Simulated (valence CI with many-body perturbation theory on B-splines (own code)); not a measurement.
Mc⁸¹⁺: electric-dipole lines

Calculated by relativistic CI+MBPT: six valence electrons over a frozen Dirac-Fock core [Ar] 3d10, a basis of 9 s, 9 p, 8 d, 6 f, 3 g, 1 h functions for each j, with the one-electron correlation potential Σ1 (screened to all orders), the two-electron term Σ2, the three-electron term Σ3, Breit, model QED; selected single and double excitations, second order for the rest, scaled by the run's own slope (own B-spline code, finite nucleus).

No measured spectrum was set against this ion. As an estimate, large intervals hold to a few tenths of a per cent, small ones and those within an open d or f shell to about a per cent. Among the levels kept, up to 740 cm⁻¹ of a level comes from second order outside the variational space, and about a tenth of that is noise between levels of different J, which matters for small intervals. The start configuration was taken from a lighter ion of the sequence.

Lines 101 to 150 of 166 in falling wavelength, among levels below 1293.3 eV, chosen from the strongest by gf and those to the six lowest levels. Wavelengths and rates use the calculated energies. Electric multipoles are in the length gauge with retardation, E1 and E2 with the static RPA response of the core. Weak lines are less certain than strong ones. Lines between different terms over intervals too small for the method are left out, as are lines whose strength nearly cancels. The highest levels of a list are the least certain.

Levels are named by their leading jj configuration (3d3/2^4 stands for four electrons in 3d with j = 3/2), which in mixed levels can hold well under half, so a name can repeat and another be missing.

| λ vac (Å) | Upper | Lower | A (s⁻¹) | S (a.u.) with core polarisation | S without |
| --- | --- | --- | --- | --- | --- |
| 29.72 | (4s^2 4p1/2^2 4p3/2 4f7/2) J=3 | (4s^2 4p1/2^2 4p3/2 4d5/2) J=4 | 4.44e+09 | 4.03e-04 | 4.17e-04 |
| 29.62 | (4s^2 4p1/2^2 4d3/2 4f7/2) J=2 | (4s^2 4p1/2^2 4d3/2 4d5/2) J=3 | 1.15e+10 | 7.35e-04 | 7.61e-04 |
| 29.58 | (4s^2 4p1/2^2 4p3/2 4f7/2) J=4 | (4s^2 4p1/2^2 4p3/2 4d5/2) J=4 | 1.95e+11 | 2.24e-02 | 2.32e-02 |
| 29.38 | (4s^2 4p1/2^2 4p3/2 4f7/2) J=2 | (4s^2 4p1/2^2 4p3/2 4d5/2) J=2 | 2.94e+11 | 1.84e-02 | 1.90e-02 |
| 24.41 | (4s^2 4p1/2^2 4d5/2^2) J=2 | (4s^2 4p1/2^2 4p3/2 4d5/2) J=1 | 1.58e+12 | 5.66e-02 | 5.86e-02 |
| 24.33 | (4s^2 4p1/2^2 4d3/2 4d5/2) J=3 | (4s^2 4p1/2^2 4p3/2 4d3/2) J=3 | 6.52e+11 | 3.24e-02 | 3.36e-02 |
| 24.28 | (4s^2 4p1/2^2 4d5/2^2) J=4 | (4s^2 4p1/2^2 4p3/2 4d5/2) J=3 | 4.30e+12 | 2.73e-01 | 2.83e-01 |
| 24.22 | (4s^2 4p1/2^2 4d3/2 4d5/2) J=4 | (4s^2 4p1/2^2 4p3/2 4d3/2) J=3 | 4.61e+11 | 2.91e-02 | 3.01e-02 |
| 24.06 | (4s^2 4p1/2^2 4p3/2 4d5/2) J=2 | (4s^2 4p1/2^2 4p3/2^2) J=2 | 1.69e+12 | 5.81e-02 | 6.02e-02 |
| 24.05 | (4s^2 4p1/2^2 4d5/2^2) J=2 | (4s^2 4p1/2^2 4p3/2 4d5/2) J=3 | 6.25e+11 | 2.14e-02 | 2.22e-02 |
| 23.96 | (4s^2 4p1/2^2 4d3/2 4d5/2) J=3 | (4s^2 4p1/2^2 4p3/2 4d3/2) J=2 | 8.52e+11 | 4.05e-02 | 4.20e-02 |
| 23.95 | (4s^2 4p1/2^2 4d3/2 4d5/2) J=2 | (4s^2 4p1/2^2 4p3/2 4d3/2) J=3 | 3.65e+10 | 1.24e-03 | 1.28e-03 |
| 23.94 | (4s^2 4p1/2^2 4d3/2 4d5/2) J=2 | (4s^2 4p1/2^2 4p3/2 4d3/2) J=1 | 7.68e+11 | 2.60e-02 | 2.69e-02 |
| 23.67 | (4s^2 4p1/2^2 4d3/2 4d5/2) J=1 | (4s^2 4p1/2^2 4p3/2 4d3/2) J=1 | 1.21e+12 | 2.38e-02 | 2.47e-02 |
| 23.66 | (4s^2 4p1/2^2 4p3/2 4d5/2) J=1 | (4s^2 4p1/2^2 4p3/2^2) J=0 | 2.59e+12 | 5.08e-02 | 5.26e-02 |
| 23.66 | (4s^2 4p1/2^2 4d5/2^2) J=0 | (4s^2 4p1/2^2 4p3/2 4d5/2) J=1 | 5.34e+12 | 3.49e-02 | 3.61e-02 |
| 23.59 | (4s^2 4p1/2^2 4d3/2 4d5/2) J=2 | (4s^2 4p1/2^2 4p3/2 4d3/2) J=2 | 1.31e+12 | 4.26e-02 | 4.41e-02 |
| 23.59 | (4s^2 4p1/2^2 4d3/2 4d5/2) J=1 | (4s^2 4p1/2^2 4p3/2 4d3/2) J=0 | 1.28e+12 | 2.48e-02 | 2.57e-02 |
| 23.33 | (4s^2 4p1/2^2 4d3/2 4d5/2) J=1 | (4s^2 4p1/2^2 4p3/2 4d3/2) J=2 | 1.47e+11 | 2.76e-03 | 2.86e-03 |
| 23.26 | (4s^2 4p1/2^2 4p3/2 4d5/2) J=3 | (4s^2 4p1/2^2 4p3/2^2) J=2 | 4.53e+12 | 1.97e-01 | 2.04e-01 |
| 23.24 | (4s^2 4p1/2^2 4d5/2^2) J=2 | (4s^2 4p1/2^2 4p3/2 4d5/2) J=2 | 3.14e+12 | 9.73e-02 | 1.01e-01 |
| 23.10 | (4s^2 4p1/2^2 4p3/2 4f5/2) J=3 | (4s^2 4p1/2^2 4p3/2 4d3/2) J=3 | 1.02e+11 | 4.33e-03 | 4.48e-03 |
| 23.07 | (4s^2 4p1/2^2 4d3/2 4f5/2) J=2 | (4s^2 4p1/2^2 4d3/2^2) J=2 | 1.27e+12 | 3.86e-02 | 4.00e-02 |
| 23.03 | (4s^2 4p1/2^2 4d5/2^2) J=4 | (4s^2 4p1/2^2 4p3/2 4d5/2) J=4 | 1.23e+12 | 6.66e-02 | 6.90e-02 |
| 22.93 | (4s^2 4p1/2^2 4p3/2 4d5/2) J=1 | (4s^2 4p1/2^2 4p3/2^2) J=2 | 2.80e+11 | 4.99e-03 | 5.18e-03 |
| 22.87 | (4s^2 4p1/2^2 4p3/2 4f5/2) J=2 | (4s^2 4p1/2^2 4p3/2 4d3/2) J=3 | 8.43e+10 | 2.49e-03 | 2.58e-03 |
| 22.87 | (4s^2 4p1/2^2 4p3/2 4f5/2) J=2 | (4s^2 4p1/2^2 4p3/2 4d3/2) J=1 | 2.11e+12 | 6.21e-02 | 6.44e-02 |
| 22.79 | (4s^2 4p1/2^2 4d3/2 4f5/2) J=1 | (4s^2 4p1/2^2 4d3/2^2) J=0 | 1.97e+12 | 3.45e-02 | 3.57e-02 |
| 22.77 | (4s^2 4p1/2^2 4p3/2 4f5/2) J=3 | (4s^2 4p1/2^2 4p3/2 4d3/2) J=2 | 2.93e+12 | 1.19e-01 | 1.24e-01 |
| 22.74 | (4s^2 4p1/2^2 4p3/2 4f5/2) J=1 | (4s^2 4p1/2^2 4p3/2 4d3/2) J=1 | 8.60e+11 | 1.50e-02 | 1.55e-02 |
| 22.66 | (4s^2 4p1/2^2 4p3/2 4f5/2) J=1 | (4s^2 4p1/2^2 4p3/2 4d3/2) J=0 | 1.03e+12 | 1.77e-02 | 1.84e-02 |
| 22.55 | (4s^2 4p1/2^2 4p3/2 4f5/2) J=2 | (4s^2 4p1/2^2 4p3/2 4d3/2) J=2 | 2.43e+11 | 6.87e-03 | 7.13e-03 |
| 22.51 | (4s^2 4p1/2^2 4d3/2 4f5/2) J=3 | (4s^2 4p1/2^2 4d3/2^2) J=2 | 3.34e+12 | 1.31e-01 | 1.36e-01 |
| 22.42 | (4s^2 4p1/2^2 4p3/2 4f5/2) J=1 | (4s^2 4p1/2^2 4p3/2 4d3/2) J=2 | 1.08e+11 | 1.80e-03 | 1.87e-03 |
| 22.37 | (4s^2 4p1/2^2 4p3/2 4f5/2) J=4 | (4s^2 4p1/2^2 4p3/2 4d3/2) J=3 | 4.59e+12 | 2.28e-01 | 2.36e-01 |
| 22.06 | (4s^2 4p1/2^2 4d3/2 4f5/2) J=1 | (4s^2 4p1/2^2 4d3/2^2) J=2 | 2.42e+11 | 3.84e-03 | 3.99e-03 |
| 21.99 | (4s^2 4p1/2 4p3/2^3) J=1 | (4s^2 4p1/2^2 4p3/2 4d5/2) J=1 | 2.10e+08 | 3.30e-06 | 3.41e-06 |
| 21.71 | (4s^2 4p1/2 4p3/2^3) J=2 | (4s^2 4p1/2^2 4p3/2 4d5/2) J=1 | 7.52e+08 | 1.90e-05 | 1.98e-05 |
| 21.43 | (4s^2 4p1/2 4p3/2^3) J=2 | (4s^2 4p1/2^2 4p3/2 4d5/2) J=3 | 2.36e+08 | 5.74e-06 | 5.97e-06 |
| 21.04 | (4s^2 4p1/2 4p3/2^3) J=1 | (4s^2 4p1/2^2 4p3/2 4d5/2) J=2 | 2.05e+08 | 2.83e-06 | 3.00e-06 |
| 20.79 | (4s^2 4p1/2 4p3/2^3) J=2 | (4s^2 4p1/2^2 4p3/2 4d5/2) J=2 | 1.85e+09 | 4.11e-05 | 4.29e-05 |
| 20.55 | (4s^2 4p1/2^2 4p3/2 4f7/2) J=3 | (4s^2 4p1/2^2 4p3/2 4d3/2) J=3 | 2.50e+09 | 7.48e-05 | 7.76e-05 |
| 20.48 | (4s^2 4p1/2^2 4p3/2 4f7/2) J=4 | (4s^2 4p1/2^2 4p3/2 4d3/2) J=3 | 1.91e+11 | 7.28e-03 | 7.55e-03 |
| 20.28 | (4s^2 4p1/2^2 4d3/2 4f7/2) J=3 | (4s^2 4p1/2^2 4d3/2^2) J=2 | 8.06e+09 | 2.32e-04 | 2.41e-04 |
| 20.28 | (4s^2 4p1/2^2 4p3/2 4f7/2) J=3 | (4s^2 4p1/2^2 4p3/2 4d3/2) J=2 | 1.04e+10 | 2.99e-04 | 3.10e-04 |
| 20.06 | (4s^2 4p1/2^2 4p3/2 4f7/2) J=2 | (4s^2 4p1/2^2 4p3/2 4d3/2) J=3 | 3.32e+09 | 6.62e-05 | 6.92e-05 |
| 20.05 | (4s^2 4p1/2^2 4p3/2 4f7/2) J=2 | (4s^2 4p1/2^2 4p3/2 4d3/2) J=1 | 8.71e+09 | 1.73e-04 | 1.80e-04 |
| 20.05 | (4s^2 4p1/2^2 4d3/2 4f7/2) J=2 | (4s^2 4p1/2^2 4d3/2^2) J=2 | 3.30e+08 | 6.56e-06 | 6.82e-06 |
| 19.81 | (4s^2 4p1/2^2 4p3/2 4f7/2) J=2 | (4s^2 4p1/2^2 4p3/2 4d3/2) J=2 | 3.15e+09 | 6.05e-05 | 6.28e-05 |
| 17.11 | (4s^2 4p1/2^2 4d5/2^2) J=4 | (4s^2 4p1/2^2 4p3/2 4d3/2) J=3 | 3.35e+08 | 7.44e-06 | 7.75e-06 |

Time and hardware: the calculation behind this needed 9.6 min of wall time on one thread of Intel Xeon at 2.3 GHz. The host was shared with other jobs.
